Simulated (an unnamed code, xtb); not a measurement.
Stretching the C2–H3 bond in CH5NSi (SMILES C[Si]N) (multiplicity 1 held, fragments rigid). Energies count from the point at 1.093 Å.
Geometry at that point (charge 0, multiplicity 1):
```xyz
8

Si    -0.27696    -0.02987     0.65336
C      0.58142     1.33956    -0.37081
H      0.13316     2.31549    -0.16726
H      0.57863     1.17210    -1.45148
H      1.62575     1.40796    -0.04207
N     -0.21932    -1.29506    -0.50310
H      0.15769    -1.23076    -1.43932
H     -0.57108    -2.21853    -0.30037
```

Restricted levels (R-, RO-) in cc, def2 and unpolarised 6-31G sets keep to the state of the molecule at rest. U- levels take the lowest unrestricted solution at each point, which mixes spins at long bonds. Active spaces are followed from a long bond inwards. Curves can end on different states.

Correlated levels freeze the cores.

Programs: unnamed code (Gaussian orbitals); xtb for the GFN methods. Each number belongs to the level named beside it. The GFN methods have no spin term and hold the electronic entropy of 300 K.

```tsv
level	energy at R = 3.498 Å (eV)
GFN2-xTB	5.349
R-MP2/cc-pV(D+d)Z	[?]
U-MP2/cc-pV(D+d)Z	4.749
U-SCS-MP2/cc-pV(D+d)Z	4.784
R-CCSD/cc-pV(D+d)Z	5.282
U-CCSD/cc-pV(D+d)Z	4.730
U-CCSD(T)/cc-pV(D+d)Z	4.757
FIC-MRCISD on CASSCF(2,2)/cc-pV(D+d)Z	4.657
FIC-MRCISD+Q on CASSCF(2,2)/cc-pV(D+d)Z	4.716
```

At this length R-CCSD ends too high (5.282 eV, against 4.716 eV from FIC-MRCISD+Q): this is a failure of coupled cluster on a closed-shell reference as the bond breaks, not the bond's true energy.

Q: Complete the blanks.

A: 
- R-MP2/cc-pV(D+d)Z, energy at R = 3.498 Å (eV): 6.341

Doubts at one or more of the structures used: a restricted determinant that unrestricted orbitals would lower (R-MP2/cc-pV(D+d)Z, R-CCSD/cc-pV(D+d)Z); a spin-contaminated determinant (U-MP2/cc-pV(D+d)Z, U-SCS-MP2/cc-pV(D+d)Z, U-CCSD/cc-pV(D+d)Z, U-CCSD(T)/cc-pV(D+d)Z); other coupled-cluster roots lie near (R-CCSD/cc-pV(D+d)Z); T1 above 0.05 (R-CCSD/cc-pV(D+d)Z).

The unnamed code is a program for electronic structure.
